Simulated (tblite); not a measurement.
C$_{6}$H$_{5}$CuO, singlet, at a GFN2-xTB geometry (such geometries of metal compounds can be far from the true shape); tblite with GFN1-xTB.

Here is a job for tblite.
```
$ tblite run mol.xyz --method gfn1 --charge 0 --spin 0 --grad --json tblite.json --no-restart

# file mol.xyz
13

Cu     0.18570993     0.08131519     0.31045826
C     -1.69158748    -0.52365510    -0.52738324
C     -0.70150524    -1.47033567    -0.87167620
C      0.28648960    -0.81046375    -1.63550854
C     -0.09297826     0.54404009    -1.76328993
C     -1.31549713     0.72129759    -1.07843083
H     -2.61114127    -0.73229888    -0.00827553
H     -0.73605161    -2.52519129    -0.66032254
H      1.13508477    -1.27547793    -2.10692370
H      0.41642099     1.28977982    -2.34892538
H     -1.89887404     1.62548294    -1.05188948
O      1.63071372     0.71402643     2.72612537
C      1.05895574     0.46367574     1.77029609
```

The log (banner, timings and long lists left out):

```
xTB calculator
 | screened Coulomb repulsion
 | Coulomb electrostatics
 |  * isotropic Klopman-Ohno-Mataga-Nishimoto electrostatics
 |  * onsite third-order electrostatics
 | DFT-D3(BJ) dispersion correction

halogen bonding energy    0.0000000000000E+00 Eh
repulsion energy          3.2558835339633E-01 Eh
dispersion energy        -5.5101890411764E-03 Eh
number of electrons       4.6000000000000E+01 e
integral cutoff           3.2615407794351E+01 bohr

------------------------------------------------------------
  cycle        total energy    energy error   density error
------------------------------------------------------------
      1     -24.31320918658  -2.4633287E+01   7.4960918E-01
      2     -24.46688966769  -1.5368048E-01   4.4047210E-01
      3     -24.44641708011   2.0472588E-02   2.0201728E-01
      4     -24.49086523045  -4.4448150E-02   1.5247698E-02
      5     -24.49175872289  -8.9349244E-04   4.5725661E-03
      6     -24.49178696022  -2.8237329E-05   2.2809945E-03
      7     -24.49179495961  -7.9993984E-06   1.7520464E-03
      8     -24.49180966395  -1.4704339E-05   4.3987744E-04
      9     -24.49181043259  -7.6863824E-07   1.1990816E-04
     10     -24.49181049228  -5.9688833E-08   4.8257894E-06
------------------------------------------------------------

electronic energy        -2.4811888656636E+01 Eh
total energy             -2.4491810492281E+01 Eh

Post processing:
 | Mayer-Wiberg bond orders

[Info] Tight-binding results written to 'tblite.txt'
[Info] JSON dump of results written to 'tblite.json'
```
